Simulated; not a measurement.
Reaction (formal exchange of groups at the Al–Si bond): `[NH2][AlH][SiH](F)[SiH3]` + `O=CO` → `[NH2][AlH][CH]=O` + `O[SiH](F)[SiH3]`

Program: an electronic-structure code. Geometries: PBE0-D4/def2-TZVP. ΔE: electronic, gas phase. CCSD(T)/CBS adds triple-zeta CCSD(T) − MP2 to the extrapolated MP2 energy (def2 sets, frozen cores). This one scheme is used for every species. DFT in def2-TZVPP. Each species was taken in one conformer, which may not be the lowest.

`[NH2][AlH][SiH](F)[SiH3]`:

```xyz
12

N    -2.427    1.476    0.474
Al   -0.678    1.395    0.696
Si    0.561    0.032   -0.937
F    -0.466   -0.506   -2.072
Si    1.666   -1.806    0.018
H    -3.068    1.982    1.064
H    -2.925    1.027   -0.278
H    -0.022    2.156    1.923
H     1.609    0.826   -1.650
H     2.388   -2.628   -0.990
H     2.653   -1.273    1.000
H     0.709   -2.681    0.750
```

`O=CO`:

Cartesian coordinates in Å:
```
O -0.633 1.118 -0.365
C -0.415 0.017 0.043
O 0.792 -0.549 0.122
H -1.179 -0.684 0.409
H 1.435 0.097 -0.208
```

`[NH2][AlH][CH]=O`:

Z-matrix (Å, degrees):
```
N
Al 1 1.758
H 1 1.006 2 127.1
H 1 1.008 2 122.0 3 -180.0
C 2 2.025 1 111.6 3 -180.0
H 2 1.584 1 122.1 3 -0.0
O 5 1.213 2 117.0 1 0.0
H 5 1.120 2 125.4 1 -180.0
```

`O[SiH](F)[SiH3]`:

Z-matrix (Å, degrees):
```
Si
F 1 1.603
Si 1 2.339 2 109.3
O 1 1.636 2 110.2 3 117.2
H 1 1.488 2 105.0 3 -123.8
H 3 1.487 1 109.5 2 -177.0
H 3 1.486 1 110.3 2 62.6
H 3 1.487 1 109.6 2 -57.8
H 4 0.959 1 118.9 2 71.5
```

```
             level  ΔE (kJ/mol)
         r2SCAN-D4        -35.4
           PBE0-D4        -25.5
    MP2/def2-TZVPP        -57.5
SCS-MP2/def2-QZVPP        -64.9
```

Task: What does CCSD(T)/CBS give? (Estimate.)

Result: Computed: -56.4 kJ/mol. The listed levels differ from it by 21.0, 30.9, -1.1, -8.5 kJ/mol.

Largest T1 diagnostic among the species: 0.016.

From PBE to PBE0 (25 % exact exchange), in def2-TZVPP and without D4, ΔE moves by −6.1 kJ/mol.

CCSD(T)/CBS has its own doubt, a few kJ/mol and more with outer-core shells, so smaller differences from it don't rank the levels.

Wall times of runs on species here (5 to 12 atoms): PBE0-D4/def2-TZVPP single point (4 runs), 1.6 to 4.4 s each on 2 to 4 threads; r2SCAN-D4/def2-TZVPP single point (4 runs), 2.3 to 18 s each on 2 to 4 threads; MP2/def2-QZVPP single point (3 runs), 16 to 41 s each on 2 to 4 threads; CCSD(T)/def2-TZVPP single point (4 runs), 11 s to 3.9 min each on 2 to 4 threads; PBE0-D4/def2-TZVP vibrational analysis (3 runs), 51 s to 5 min each on 2 threads; CCSD(T)/def2-QZVPP single point, 8 min on 2 threads. They ran on AMD EPYC or Arm Neoverse V1 (where recorded). Some hosts were shared, and the program was a development build.
